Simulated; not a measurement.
Values are calculated unless marked as measured or tabulated.
Ac43+, 46 electrons, occupied as [Kr] 4d10 (the NIST ground configuration). Code: a radial shooting solver on a logarithmic mesh with Libxc functionals. Model: Dirac Kohn-Sham, PBE, spin-unpolarised, spherical densities, finite nucleus; Fermi nuclear charge, rms radius 5.6697 fm.

Normalised radial functions P(r) = r R(r) (large component), r in bohr:

```
   r/bohr * 4p1/2 (the largest magnitude, 2.09, reaches the edge; | marks zero)
  0.00156                             |*
 0.001773                             |*
 0.002015                             |*
  0.00229                             |*
 0.002603                             | *
 0.002958                             | *
 0.003362                             | *
 0.003821                             | *
 0.004343                             |  *
 0.004936                             |  *
  0.00561                             |   *
 0.006377                             |   *
 0.007247                             |    *
 0.008237                             |    *
 0.009362                             |     *
  0.01064                             |      *
    0.012                             |       *
  0.01363                             |        *
   0.0155                             |        *
  0.01761                             |         *
  0.02002                             |          *
  0.02275                             |           *
  0.02586                             |           *
  0.02939                             |           *
   0.0334                             |          *
  0.03796                             |        *
  0.04315                             |      *
  0.04904                             |   *
  0.05574                             *
  0.06335                         *   |
    0.072                     *       |
  0.08183                 *           |
  0.09226              *              |
   0.1049            *                |
   0.1192             *               |
   0.1355                 *           |
    0.154                       *     |
    0.175                             |*
   0.1989                             |         *
    0.226                             |                 *
   0.2569                             |                       *
    0.292                             |                          *
   0.3318                             |                         *
   0.3771                             |                      *
   0.4286                             |                 *
   0.4872                             |           *
   0.5537                             |      *
   0.6293                             |   *
   0.7096                             | *
   0.8064                             |*
   0.9166                             *
    1.042                             *
    1.184                             *
    1.346                             *
    1.529                             *
    1.738                             *
```

4p1/2: eigenvalue -2768.8 eV, 2 radial nodes at r = 0.0561, 0.171 bohr, <r> = 0.314 bohr, 90 % of the charge inside 0.451 bohr.

The run behind this took 0.12 s of wall time on one thread (processor not recorded).
